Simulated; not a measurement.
Valence configurations of the thorium ion Th+ (all share [Rn]). Method: Dirac Kohn-Sham, PBEsol, spin-unpolarised, spherical densities, finite nucleus; open shells fill j = l - 1/2 first; Fermi nuclear charge, rms radius 5.7848 fm; computed with a radial shooting solver on a logarithmic mesh with Libxc functionals. Energies are relative to 6d1 7s2; eigenvalues in eV.

valence,E (eV),e(5f5/2),e(6d3/2),e(7p1/2),e(7s1/2)
6d1 7s2,0.000,-,-9.851,-,-10.079
6d0.5 7s2 7p0.5,1.681,-,-10.668,-7.139,-10.664
6d1 7s1 7p1,3.444,-,-10.511,-7.114,-10.577
5f1 6d1 7p1,3.419,-7.986,-8.604,-6.332,-
7s2 7p1,3.532,-,-,-7.595,-11.225
5f1 7s2,-0.509,-8.434,-,-,-9.558
5f0.5 6d1 7s1.5,-0.208,-9.113,-8.865,-,-9.487
5f1 6d1 7s1,0.340,-7.109,-7.933,-,-8.892
6d2 7s1,0.370,-,-8.888,-,-9.395
5f0.5 6d0.5 7s2,-0.486,-9.827,-9.332,-,-9.823

NIST lists [Rn] 6d1 7s2 as the ground configuration; this level of theory puts 5f1 7s2 lower, by 0.509 eV. The energies are those of spherical spin-averaged densities, not of single terms.

Run times: 10 timed runs behind this took 0.2 to 0.24 s of wall time each (median 0.21 s), on one thread of Intel Xeon Platinum 8375C. The hosts were shared, so the times are rough.
